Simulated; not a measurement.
CH6BClOSi, closed shell: a saddle search.

in.yaml

```yaml
crystal:
  periodic: [false, false, false]
  atoms:
    - {symbol: B, position_ang: [-0.222400, 0.449500, 0.197600]}
    - {symbol: Si, position_ang: [1.644400, -0.256800, 0.428800]}
    - {symbol: O, position_ang: [-1.080100, -0.720400, 0.478600]}
    - {symbol: C, position_ang: [-1.635200, -0.259900, -0.624900]}
    - {symbol: H, position_ang: [-0.286200, 0.649100, -1.017400]}
    - {symbol: Cl, position_ang: [-0.691500, 1.962800, 1.121600]}
    - {symbol: H, position_ang: [2.649700, 0.775900, 0.156900]}
    - {symbol: H, position_ang: [1.829100, -0.746000, 1.794500]}
    - {symbol: H, position_ang: [1.878600, -1.379500, -0.487000]}
    - {symbol: H, position_ang: [-2.474900, 0.424000, -0.544200]}
    - {symbol: H, position_ang: [-1.611600, -0.898700, -1.504600]}
basis:
  gaussian: {orbitals: def2-SVP}
hamiltonian: {xc: pbe0, dispersion: d4}
saddle:
  max_steps: 30
```

Run by:

```bash
dft run in.yaml --threads 8 --pin off --events-out ev --progress --plain --max-ram 19148MiB
```

The run's output:

```
Functional definition: PBE0
  name "PBE0"
  cite "Adamo & Barone, J. Chem. Phys. 110, 6158 (1999) doi:10.1063/1.478522"
  cite "Perdew, Burke & Ernzerhof, Phys. Rev. Lett. 77, 3865 (1996) doi:10.1103/PhysRevLett.77.3865"
  parent pbe
  parameter a = 0.25
  parameter kappa = 0.804
  parameter beta = 0.06672455060314922
  exchange = (1 - a)*pbe_x(kappa = kappa, mu = beta*pi^2/3) + a*exact_x
  correlation = pbe_c(beta = beta)
1141 factors; integrals over basis functions are off by at most 5.2e-4 eV
mean field evaluation 1: about -24234.5208 eV, gradient 3.2e1 eV
mean field evaluation 2: about -24231.8020 eV, gradient 5.0e1 eV
mean field evaluation 4: about -24236.7484 eV, gradient 2.0e0 eV
mean field evaluation 8: about -24236.7959 eV, gradient 1.0e-1 eV
mean field evaluation 16: about -24236.7959 eV, gradient 2.1e-5 eV
mean field -24236.79593459 eV, -890.6858223057 hartree, gradient 2.1e-5 eV, S^2 0.000000; 0 other end points of the search recorded, 0 dependent functions left out
the calculation of the forces begins
reference -24236.79596148 eV, -890.6858232942 hartree; 28, 28 occupied and 80, 80 virtual orbitals, 1141 factors
saddle search: the rotation starts from a random direction (saddle.seed = 0)
these checks for a lower state are left out or cut short: stability, starts, cluster_reference, orbital_swaps, neighbouring_geometries, increment
1141 factors; integrals over basis functions are off by at most 5.3e-4 eV
mean field -24236.80772371 eV, -890.6862555480 hartree, gradient 2.1e-6 eV, S^2 0.000000; 0 other end points of the search recorded, 0 dependent functions left out
the calculation of the forces begins
reference -24236.80775059 eV, -890.6862565357 hartree; 28, 28 occupied and 80, 80 virtual orbitals, 1141 factors
these checks for a lower state are left out or cut short: stability, starts, cluster_reference, orbital_swaps, neighbouring_geometries, increment
1141 factors; integrals over basis functions are off by at most 5.2e-4 eV
mean field -24236.79743333 eV, -890.6858773835 hartree, gradient 2.8e-6 eV, S^2 0.000000; 0 other end points of the search recorded, 0 dependent functions left out
the calculation of the forces begins
reference -24236.79746023 eV, -890.6858783720 hartree; 28, 28 occupied and 80, 80 virtual orbitals, 1141 factors
these checks for a lower state are left out or cut short: stability, starts, cluster_reference, orbital_swaps, neighbouring_geometries, increment
1141 factors; integrals over basis functions are off by at most 5.2e-4 eV
mean field evaluation 32: about -24236.7952 eV, gradient 3.9e-4 eV
mean field -24236.79523809 eV, -890.6857967100 hartree, gradient 2.8e-6 eV, S^2 0.000000; 0 other end points of the search recorded, 0 dependent functions left out
the calculation of the forces begins
[...]
the calculation of the forces begins
reference -24236.79988524 eV, -890.6859674897 hartree; 28, 28 occupied and 80, 80 virtual orbitals, 1141 factors
these checks for a lower state are left out or cut short: stability, starts, cluster_reference, orbital_swaps, neighbouring_geometries, increment
1141 factors; integrals over basis functions are off by at most 5.2e-4 eV
mean field -24236.80610326 eV, -890.6861959977 hartree, gradient 1.5e-6 eV, S^2 0.000000; 0 other end points of the search recorded, 0 dependent functions left out
the calculation of the forces begins
reference -24236.80613016 eV, -890.6861969862 hartree; 28, 28 occupied and 80, 80 virtual orbitals, 1141 factors
saddle step   1: F+E_penalty+E_count = -24237.01651690 eV  max|allowed force component| = 1.526e0 eV/Å  curvature = -2.6314 eV/Å²  mode residual = 8.62e-2 eV/Å²  Δτ_max = 0.0000 Å  (19 rotations, 22 force calls, 334 SCF iters)  cluster: 3 rotations left out, max|force component along them| = 2.148e-7 eV/Å
saddle step   2: F+E_penalty+E_count = -24236.98898974 eV  max|allowed force component| = 6.821e-1 eV/Å  curvature = -1.0837 eV/Å²  mode residual = 2.49e0 eV/Å²  Δτ_max = 0.1814 Å  (1 rotations, 3 force calls, 59 SCF iters)  cluster: 3 rotations left out, max|force component along them| = 2.368e-8 eV/Å
saddle step   3: F+E_penalty+E_count = -24236.85292119 eV  max|allowed force component| = 9.818e-1 eV/Å  curvature = +0.3656 eV/Å²  mode residual = 3.89e0 eV/Å²  Δτ_max = 0.2000 Å  (1 rotations, 4 force calls, 73 SCF iters)  cluster: 3 rotations left out, max|force component along them| = 7.273e-8 eV/Å
saddle step   4: F+E_penalty+E_count = -24236.86563065 eV  max|allowed force component| = 5.684e-1 eV/Å  curvature = +0.2942 eV/Å²  mode residual = 2.87e0 eV/Å²  Δτ_max = 0.0514 Å  (1 rotations, 4 force calls, 76 SCF iters)  cluster: 3 rotations left out, max|force component along them| = 1.356e-7 eV/Å
WARN: saddle search: on two steps running the search has had no negative curvature along its mode to follow, on a curvature that misses the negative of saddle.curvature_tol by less than its residual: at step 4, +0.294 eV/Å² with a residual of 2.87e0 eV/Å² (extrapolated from the last rotation, not read by a force call). A negative curvature could lie within that residual, and the search be climbing where it has one to follow. Its rotation spent its cap of 1: raise saddle.rotation.max_rotations, or give a saddle.mode_guess nearer the mode
saddle step   5: F+E_penalty+E_count = -24236.84264394 eV  max|allowed force component| = 4.939e-1 eV/Å  curvature = +0.1378 eV/Å²  mode residual = 4.23e0 eV/Å²  Δτ_max = 0.0468 Å  (1 rotations, 4 force calls, 76 SCF iters)  cluster: 3 rotations left out, max|force component along them| = 1.615e-7 eV/Å
saddle step   6: F+E_penalty+E_count = -24236.83093082 eV  max|allowed force component| = 4.514e-1 eV/Å  curvature = -0.0776 eV/Å²  mode residual = 3.02e0 eV/Å²  Δτ_max = 0.0448 Å  (1 rotations, 3 force calls, 68 SCF iters)  cluster: 3 rotations left out, max|force component along them| = 8.696e-8 eV/Å
saddle step   7: F+E_penalty+E_count = -24236.82134344 eV  max|allowed force component| = 6.704e-1 eV/Å  curvature = -0.3503 eV/Å²  mode residual = 4.26e0 eV/Å²  Δτ_max = 0.0478 Å  (1 rotations, 3 force calls, 62 SCF iters)  cluster: 3 rotations left out, max|force component along them| = 7.688e-8 eV/Å
saddle step   8: F+E_penalty+E_count = -24236.84178837 eV  max|allowed force component| = 6.711e-1 eV/Å  curvature = -0.6670 eV/Å²  mode residual = 2.33e0 eV/Å²  Δτ_max = 0.0215 Å  (1 rotations, 3 force calls, 67 SCF iters)  cluster: 3 rotations left out, max|force component along them| = 9.927e-8 eV/Å
saddle step   9: F+E_penalty+E_count = -24236.88444482 eV  max|allowed force component| = 6.749e-1 eV/Å  curvature = -1.0903 eV/Å²  mode residual = 2.79e0 eV/Å²  Δτ_max = 0.2000 Å  (1 rotations, 3 force calls, 60 SCF iters)  cluster: 3 rotations left out, max|force component along them| = 6.894e-8 eV/Å
saddle step  10: F+E_penalty+E_count = -24236.94713077 eV  max|allowed force component| = 3.850e-1 eV/Å  curvature = -1.2935 eV/Å²  mode residual = 2.36e0 eV/Å²  Δτ_max = 0.0876 Å  (1 rotations, 3 force calls, 58 SCF iters)  cluster: 3 rotations left out, max|force component along them| = 1.244e-7 eV/Å
saddle step  11: F+E_penalty+E_count = -24236.95514428 eV  max|allowed force component| = 3.710e-1 eV/Å  curvature = -1.5216 eV/Å²  mode residual = 2.52e0 eV/Å²  Δτ_max = 0.0633 Å  (1 rotations, 3 force calls, 58 SCF iters)  cluster: 3 rotations left out, max|force component along them| = 8.177e-8 eV/Å
saddle step  12: F+E_penalty+E_count = -24236.92039857 eV  max|allowed force component| = 4.784e-1 eV/Å  curvature = -2.1536 eV/Å²  mode residual = 2.89e0 eV/Å²  Δτ_max = 0.2000 Å  (1 rotations, 3 force calls, 59 SCF iters)  cluster: 3 rotations left out, max|force component along them| = 5.869e-8 eV/Å
saddle step  13: F+E_penalty+E_count = -24236.90634331 eV  max|allowed force component| = 6.960e-1 eV/Å  curvature = -2.8818 eV/Å²  mode residual = 3.26e0 eV/Å²  Δτ_max = 0.1134 Å  (1 rotations, 3 force calls, 59 SCF iters)  cluster: 3 rotations left out, max|force component along them| = 1.350e-7 eV/Å
saddle step  14: F+E_penalty+E_count = -24236.94267739 eV  max|allowed force component| = 2.623e-1 eV/Å  curvature = -2.7769 eV/Å²  mode residual = 1.99e0 eV/Å²  Δτ_max = 0.0727 Å  (1 rotations, 3 force calls, 59 SCF iters)  cluster: 3 rotations left out, max|force component along them| = 8.253e-8 eV/Å
saddle step  15: F+E_penalty+E_count = -24236.95404220 eV  max|allowed force component| = 1.489e-1 eV/Å  curvature = -2.6138 eV/Å²  mode residual = 2.47e0 eV/Å²  Δτ_max = 0.0559 Å  (1 rotations, 3 force calls, 59 SCF iters)  cluster: 3 rotations left out, max|force component along them| = 7.659e-8 eV/Å
saddle step  16: F+E_penalty+E_count = -24236.95719866 eV  max|allowed force component| = 7.667e-2 eV/Å  curvature = -2.6308 eV/Å²  mode residual = 1.19e0 eV/Å²  Δτ_max = 0.0291 Å  (1 rotations, 3 force calls, 60 SCF iters)  cluster: 3 rotations left out, max|force component along them| = 7.847e-8 eV/Å
saddle step  17: F+E_penalty+E_count = -24236.95764624 eV  max|allowed force component| = 2.245e-2 eV/Å  curvature = -2.6984 eV/Å²  mode residual = 1.82e0 eV/Å²  Δτ_max = 0.0085 Å  (1 rotations, 5 force calls, 83 SCF iters)  cluster: 3 rotations left out, max|force component along them| = 7.821e-8 eV/Å
saddle step  18: F+E_penalty+E_count = -24236.95802710 eV  max|allowed force component| = 9.520e-3 eV/Å  curvature = -2.7535 eV/Å²  mode residual = 9.12e-1 eV/Å²  Δτ_max = 0.0122 Å  (1 rotations, 5 force calls, 82 SCF iters)  cluster: 3 rotations left out, max|force component along them| = 3.510e-7 eV/Å
saddle step  19: F+E_penalty+E_count = -24236.95827106 eV  max|allowed force component| = 1.714e-2 eV/Å  curvature = -2.7727 eV/Å²  mode residual = 1.45e0 eV/Å²  Δτ_max = 0.0158 Å  (1 rotations, 8 force calls, 126 SCF iters)  cluster: 3 rotations left out, max|force component along them| = 2.398e-7 eV/Å
saddle search: the force at step 20 is within saddle.f_tol, and the search now checks the order of the point unasked, as it does wherever a lone molecule whose rigid rotations it leaves out would converge (saddle.isolated_cluster): at most 100 rotations across the mode and 202 force calls, two more next to a line or behind a second negative curvature, two more where it reads a positive, two for each turn that reads one and six more at each negative that it reads, and up to 22 at one that stands (24 where saddle.amplitude is under 0.005 Å), over each length that the point is read over (saddle.order_check: false declines the check)
saddle search: the rotation starts from a random direction (saddle.seed = 0)
saddle step  20: F+E_penalty+E_count = -24236.95842989 eV  max|allowed force component| = 3.169e-3 eV/Å  curvature = -2.7916 eV/Å² (error put at 0.0013; -2.7927 at half of saddle.amplitude)  mode residual = 7.49e-1 eV/Å²  Δτ_max = 0.0224 Å  (1 rotations, 65 force calls, 931 SCF iters)  order check (unasked): positive, curvature across the mode = +0.2541 eV/Å²; +0.1670 less its residual, +0.1669 less it at half of saddle.amplitude; error put at 0.0000 (57 force calls)  cluster: 3 rotations left out, max|force component along them| = 7.886e-8 eV/Å
WARN: saddle search: converged after 20 steps; from 3 of them it moved with no negative curvature along its mode to follow; the point found lies 0.530 Å from the start (the largest move of one atom). A search that has climbed so is the less sure of closing on the saddle that was meant: its order check read positive: it found no second negative curvature, which short of reading every direction across the mode is no proof (saddle.order_check, Limitations), and says nothing of whether the point is that saddle. Compare its geometry with the start
Total energy: -24236.95845595 eV, -890.6917948555 hartree
Atom 0 at    -0.414627     0.438803     0.287961 Å, force    -0.000025     0.000229     0.001435 eV/Å
Atom 1 at     1.568385    -0.222794     0.320516 Å, force     0.002180    -0.001981     0.001250 eV/Å
Atom 2 at    -1.135238    -0.793737     0.550017 Å, force     0.000148     0.002173    -0.003169 eV/Å
Atom 3 at    -1.592235    -0.239180    -0.608136 Å, force     0.000628    -0.002777     0.000275 eV/Å
Atom 4 at     0.160042     0.442341    -0.821172 Å, force     0.000593     0.000184     0.000555 eV/Å
Atom 5 at    -0.638066     1.972787     1.198773 Å, force    -0.001224    -0.000503    -0.000969 eV/Å
Atom 6 at     2.543917     0.844725    -0.039514 Å, force    -0.001137    -0.001399     0.000168 eV/Å
Atom 7 at     1.714884    -0.604372     1.754855 Å, force     0.000287     0.000799    -0.002530 eV/Å
Atom 8 at     1.745309    -1.407311    -0.568144 Å, force     0.000074     0.001552     0.001328 eV/Å
Atom 9 at    -2.493807     0.386906    -0.542678 Å, force    -0.001174     0.001386     0.001068 eV/Å
Atom 10 at    -1.458665    -0.818168    -1.532580 Å, force    -0.000349     0.000336     0.000590 eV/Å
Dipole moment:     0.136168    -0.142225    -0.486491 e Å

[the SCF lines of later steps are left out]
```

The lines “mean field evaluation” count trial sets of orbitals through the whole run, from several starts and some on an approximate energy, so they need not fall steadily or lie above the final value.

Hardware: 8 CPU threads of an Intel Xeon Platinum 8488C, shared host. Wall time about 76 s.


The run ended normally. No guess of the unstable mode was given, so the search starts along a random direction and may reach another saddle than the intended one.